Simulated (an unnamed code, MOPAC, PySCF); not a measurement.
System: C2HCl2F2 (charge 0, doublet). SMILES: F[C](F)C(Cl)Cl
Geometry: optimised at B3LYP-D3(BJ)/def2-TZVP (unnamed code).

Unscaled harmonic wavenumbers (cm⁻¹) in rising order, each level at the stationary point that it reaches from this structure (no distance between atoms moves by over 0.3 Å); the order of modes can differ between levels, and a negative number is imaginary. B3LYP-D3(BJ)/def2-TZVP (PySCF, at the structure above): 76, 164, 203, 261, 388, 553, 594, 676, 769, 866, 1185, 1211, 1322, 1344, 3156.

AM1 (MOPAC): 40, 164, 224, 279, 427, 483, 559, 773, 868, 1034, 1126, 1200, 1560, 1584, 3007. Zero-point energy 19.1 against 18.3 kcal/mol; where all levels lie over 400 cm⁻¹, the wavenumbers are on average 1.053 times those of B3LYP-D3(BJ)/def2-TZVP.

PM7 (MOPAC): 41, 141, 193, 248, 380, 442, 509, 716, 788, 1002, 1132, 1189, 1549, 1612, 2637. Zero-point energy 18.0 against 18.3 kcal/mol; where all levels lie over 400 cm⁻¹, the wavenumbers are on average 1.004 times those of B3LYP-D3(BJ)/def2-TZVP.

HF/3-21G (unnamed code): 70, 173, 204, 263, 395, 563, 629, 733, 805, 931, 1288, 1325, 1422, 1494, 3418. Zero-point energy 19.6 against 18.3 kcal/mol; where all levels lie over 400 cm⁻¹, the wavenumbers are on average 1.074 times those of B3LYP-D3(BJ)/def2-TZVP.

B3LYP/6-31G* (unnamed code): 74, 161, 201, 262, 386, 547, 587, 677, 772, 874, 1216, 1244, 1357, 1366, 3184. Zero-point energy 18.5 against 18.3 kcal/mol; where all levels lie over 400 cm⁻¹, the wavenumbers are on average 1.010 times those of B3LYP-D3(BJ)/def2-TZVP.
